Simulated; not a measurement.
The thorium ion Th+, configuration [Rn] 6d1 7s2. All-electron calculation, Dirac Kohn-Sham, BLYP, spin-unpolarised, spherical densities, finite nucleus; open shells fill j = l - 1/2 first; Fermi nuclear charge, rms radius 5.7848 fm. Program: a radial shooting solver on a logarithmic mesh with Libxc functionals.

Unscreened Slater integrals over Kohn-Sham orbitals (cm^-1). Large and small components are both included. Empty in this configuration: 6d5/2.

integral          value
F0(6d3/2,6d3/2)   70639
F2(6d3/2,6d3/2)   37386
F0(6d3/2,7s1/2)   58876
G2(6d3/2,7s1/2)   21057
F0(6d3/2,6p3/2)   81673
F2(6d3/2,6p3/2)   39548
G1(6d3/2,6p3/2)   44564
G3(6d3/2,6p3/2)   27877
F0(6d3/2,6p1/2)   84081
G1(6d3/2,6p1/2)   35679
F0(6d3/2,6d5/2)   69172
F2(6d3/2,6d5/2)   36548
G2(6d3/2,6d5/2)   36478
G4(6d3/2,6d5/2)   24290
F0(7s1/2,7s1/2)   52822
F0(7s1/2,6p3/2)   63775
G1(7s1/2,6p3/2)  7607.3
F0(7s1/2,6p1/2)   64815
G1(7s1/2,6p1/2)  4851.4
F0(7s1/2,6d5/2)   58151
G2(7s1/2,6d5/2)   22389
F0(6p3/2,6p3/2)  102330
F2(6p3/2,6p3/2)   55975
F0(6p3/2,6p1/2)  108060
G2(6p3/2,6p1/2)   56202
F0(6p3/2,6d5/2)   79262
F2(6p3/2,6d5/2)   37369
G1(6p3/2,6d5/2)   40425
G3(6p3/2,6d5/2)   25359
F0(6p1/2,6p1/2)  115350
F0(6p1/2,6d5/2)   81403
G3(6p1/2,6d5/2)   20047
F0(6d5/2,6d5/2)   67809
F2(6d5/2,6d5/2)   35866
F4(6d5/2,6d5/2)   23869

Time and hardware: the run behind this took 0.22 s on one thread (processor not recorded).
